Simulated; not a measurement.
`C#CC(=C)[SiH3]` + `[CH3][SnH2][AlH2]` → `[CH3][SnH]([AlH2])[SiH3]` + `C#CC=C`  (formal exchange of groups at the Si–C bond)

Isolated molecules relaxed with PBE0-D4/def2-TZVP; ΔE leaves out vibrations. CCSD(T)/CBS adds triple-zeta CCSD(T) − MP2 to the extrapolated MP2 energy (def2 sets, frozen cores). Functionals use def2-TZVPP. B3LYP here is the variant with VWN-RPA as its local correlation; programs differ in this. Elements past krypton have def2 core potentials. For Sn outer-core shells are correlated without core-valence functions, which leaves a few kJ/mol of doubt a bond.

```
             level  ΔE (kJ/mol)
            PBE-D4        -38.9
         r2SCAN-D4        -34.1
           ωB97M-V        -28.9
            r2SCAN        -34.3
             B3LYP        -33.4
     HF/def2-TZVPP        -25.0
   CCSD/def2-TZVPP        -29.8
SCS-MP2/def2-QZVPP        -28.5
```

(1) What does CCSD(T)/CBS give? (Best estimate.)

Largest T1 diagnostic among the species: 0.013.

## Answers

(1) The calculation gave: -34.3 kJ/mol. The listed levels differ from it by -4.6, 0.2, 5.4, 0.0, 0.9, 9.3, 4.5, 5.8 kJ/mol.

In def2-TZVPP, CCSD(T) changes the Hartree–Fock value by −4.7 kJ/mol (the triples alone add +0.0 kJ/mol) and MP2 changes it by −3.7 kJ/mol.

CCSD(T)/CBS has its own doubt, a few kJ/mol and more with outer-core shells, so smaller differences from it don't rank the levels.

Wall times of runs on species here (8 to 13 atoms): PBE-D4/def2-TZVPP single point (4 runs), 0.9 to 3.8 s each; wB97M-V/def2-TZVPP single point (4 runs), 3.3 to 19 s each; MP2/def2-QZVPP single point (4 runs), 8 to 25 s each; PBE0-D4/def2-TZVP vibrational analysis (3 runs), 33 s to 3.9 min each. They ran on 2 to 4 threads of various Arm Neoverse and Intel Xeon processors (where recorded). Some hosts were shared, and the program was a development build.
